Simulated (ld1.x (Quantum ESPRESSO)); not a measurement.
## Logarithmic derivatives: zinc, PAW

zinc (Zn), PAW, made with ld1.x (Quantum ESPRESSO) 7.5 (PW91, scalar-relativistic). Core [Ne], reference 3s2 3p6 3d10 4s2 4p0. Waves: 3s (bound): rcut 1.00, rcutus 1.25 bohr; 4s (bound): rcut 1.00, rcutus 1.25 bohr; 3p (bound): rcut 1.00, rcutus 1.20 bohr; 4p (bound, empty): rcut 1.00, rcutus 1.20 bohr; 3d (bound): rcut 0.80, rcutus 0.95 bohr; 3d channel at -0.25 Ry: rcut 0.80, rcutus 0.95 bohr. Local part: all-electron potential smoothed inside 0.95 bohr (lloc = -1). Core correction: Bessel-smoothed model core inside 0.55 bohr. Augmentation charge: BESSEL, radius 0.90 bohr.

The phase is arctan(r·u′/u) with u = r·R(r), unwrapped; energies in Ry, scanned from -11 to 5 Ry. A pole is an energy at which the radial function vanishes at the test radius. The pseudo phase is shifted by a multiple of π to meet the all-electron one at the reference energy, and phase errors are pseudo minus all-electron; the curves can meet again beyond the range given. Levels narrower than the energy grid can be missing from the lists of poles.

Question: For each channel, where are the poles, and over which energies does the pseudopotential scatter like the atom?

Answer:

```tsv
channel	radius (bohr)	reference energy (Ry)	poles, all-electron	poles, pseudo	unbroken range about the reference energy with phases within 0.05 rad	phase error 1 Ry above the reference energy (rad)
s	1.36	-0.44	-8.95	-8.95	the whole range	+0.000
p	1.36	-0.09	-5.37	-5.32, -0.75, 4.73	-0.6 to 0.9	-0.049
d	1.36	-0.75	0.51	0.51	the whole range	-0.000
```

The ghost test of this file was not conclusive. Its overlap operator is not positive definite in a basis up to 400 Ry (lowest eigenvalue p -46.88), so the file is unfit for use: the generalised eigenproblem breaks down once the basis is large enough, and its test numbers describe a broken file.

Phases in the s channel:

| E (Ry) | all-electron | pseudo |
| --- | --- | --- |
| -11.00 | 1.132 | 1.132 |
| -10.76 | 1.068 | 1.068 |
| -10.52 | 0.958 | 0.959 |
| -10.28 | 0.735 | 0.736 |
| -10.04 | 0.177 | 0.178 |
| -9.80 | -0.747 | -0.747 |
| -9.56 | -1.234 | -1.234 |
| -9.32 | -1.433 | -1.433 |
| -9.08 | -1.534 | -1.533 |
| -8.84 | -1.594 | -1.594 |
| -8.60 | -1.635 | -1.635 |
| -8.36 | -1.665 | -1.665 |
| -8.12 | -1.688 | -1.688 |
| -7.88 | -1.707 | -1.707 |
| -7.64 | -1.723 | -1.722 |
| -7.40 | -1.736 | -1.736 |
| -7.16 | -1.748 | -1.748 |
| -6.92 | -1.759 | -1.759 |
| -6.68 | -1.769 | -1.769 |
| -6.44 | -1.779 | -1.778 |
| -6.20 | -1.788 | -1.788 |
| -5.96 | -1.796 | -1.796 |
| -5.72 | -1.805 | -1.805 |
| -5.48 | -1.813 | -1.813 |
| -5.24 | -1.822 | -1.821 |
| -5.00 | -1.830 | -1.830 |
| -4.76 | -1.839 | -1.838 |
| -4.52 | -1.847 | -1.847 |
| -4.28 | -1.856 | -1.856 |
| -4.04 | -1.865 | -1.865 |
| -3.80 | -1.874 | -1.874 |
| -3.56 | -1.884 | -1.884 |
| -3.32 | -1.894 | -1.894 |
| -3.08 | -1.905 | -1.904 |
| -2.84 | -1.916 | -1.915 |
| -2.60 | -1.927 | -1.927 |
| -2.36 | -1.940 | -1.940 |
| -2.12 | -1.953 | -1.953 |
| -1.88 | -1.967 | -1.967 |
| -1.64 | -1.983 | -1.982 |
| -1.40 | -1.999 | -1.999 |
| -1.16 | -2.017 | -2.017 |
| -0.92 | -2.036 | -2.036 |
| -0.68 | -2.057 | -2.057 |
| -0.44 | -2.080 | -2.080 |
| -0.20 | -2.105 | -2.105 |
| 0.04 | -2.133 | -2.133 |
| 0.28 | -2.164 | -2.164 |
| 0.52 | -2.199 | -2.199 |
| 0.76 | -2.238 | -2.238 |
| 1.00 | -2.282 | -2.282 |
| 1.24 | -2.332 | -2.332 |
| 1.48 | -2.389 | -2.388 |
| 1.72 | -2.454 | -2.453 |
| 1.96 | -2.527 | -2.526 |
| 2.20 | -2.612 | -2.610 |
| 2.44 | -2.707 | -2.704 |
| 2.68 | -2.815 | -2.810 |
| 2.92 | -2.933 | -2.928 |
| 3.16 | -3.061 | -3.054 |
| 3.40 | -3.195 | -3.187 |
| 3.64 | -3.330 | -3.321 |
| 3.88 | -3.462 | -3.452 |
| 4.12 | -3.587 | -3.576 |
| 4.36 | -3.702 | -3.691 |
| 4.60 | -3.806 | -3.794 |
| 4.84 | -3.897 | -3.886 |

The calculation behind this took 2.5 s of wall time on one thread (processor not recorded).
